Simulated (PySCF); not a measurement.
**Nuclear quadrupole coupling in `CS[Si@](C)(O)S`**

Species: C2H8OS2Si.
Z-matrix (Å and degrees, GFN2-xTB geometry), rows numbered from 1:
```
C 
S   1  1.8166
Si  2  2.1610  1   98.42
C   3  1.8939  2  112.87  1    63.25
O   3  1.6227  2  109.82  1   -53.75
S   3  2.1568  2  106.66  1  -172.27
H   1  1.0848  2  106.82  3   169.10
H   1  1.0852  2  109.49  3   -71.71
H   1  1.0847  2  109.57  3    49.69
H   4  1.0852  3  110.12  2   173.04
H   4  1.0855  3  110.96  2   -67.71
H   4  1.0861  3  111.69  2    53.11
H   5  0.9559  3  122.52  2   -75.51
H   6  1.3214  3   96.55  2   -25.59
```

Field gradients from the PBE0/pcSseg-1 density (PySCF, non-relativistic), principal values in atomic units, ordered |Vxx| ≤ |Vyy| ≤ |Vzz|:

```
atom      Vxx      Vyy      Vzz
  S2   0.1250   2.1289  -2.2539
  O5  -0.4508  -1.0394   1.4901
  S6   0.2479   1.8169  -2.0648
```

Find the asymmetry η = (Vxx − Vyy)/Vzz and the couplings χ = eQV/h (234.96 MHz × Q in barn × V in au), with Q(33S) = −0.0678 b, Q(17O) = −0.0256 b.

```csv
atom,environment,nucleus,η,χzz (MHz),χxx (MHz),χyy (MHz)
S2,sulfur bonded to C and Si,33S,0.89,35.91,-1.99,-33.92
O5,silanol oxygen,17O,0.39,-8.96,2.71,6.25
S6,sulfur bonded to Si and H,33S,0.76,32.89,-3.95,-28.94
```

What is Vzz at O5 in SI units (1 au = 9.71736 × 10²¹ V/m²)?

1.4901 au = 14.480 × 10²¹ V/m².

And the gradient at the other heavy atoms, for which no coupling is worked out here?

```csv
atom,environment,Vzz (au),η
C1,S-methyl carbon,0.307,0.07
Si3,oxygen-bound silicon,-0.434,0.40
C4,Si-methyl carbon,-0.018,0.48
```

What couplings would deuterons (Q(2H) = 0.00286 b) have in place of the hydrogens, at this geometry?

```tsv
atom	bonded to	bond length (Å)	Vzz (au)	η	χzz (kHz)
H7	C1	1.085	0.3177	0.04	214
H8	C1	1.085	0.3157	0.03	212
H9	C1	1.085	0.3129	0.04	210
H10	C4	1.085	0.3253	0.00	219
H11	C4	1.085	0.3258	0.01	219
H12	C4	1.086	0.3231	0.01	217
H13	O5	0.956	0.5007	0.05	336
H14	S6	1.321	0.2624	0.13	176
```

One conformer (not necessarily the lowest) at the GFN2-xTB geometry, without solvent, vibrations or thermal averaging. GFN2-xTB bond lengths can be off by several hundredths of an ångström, more for odd bonds, and the gradients follow them. With a basis this small, the couplings can be 20 % off.

Run time: the PBE0/pcSseg-1 NMR shielding run behind this (14 atoms in its input) needed 39 s on one thread of Arm Neoverse N1, with a peak memory of 0.74 GiB. The host was shared, so the time is rough.
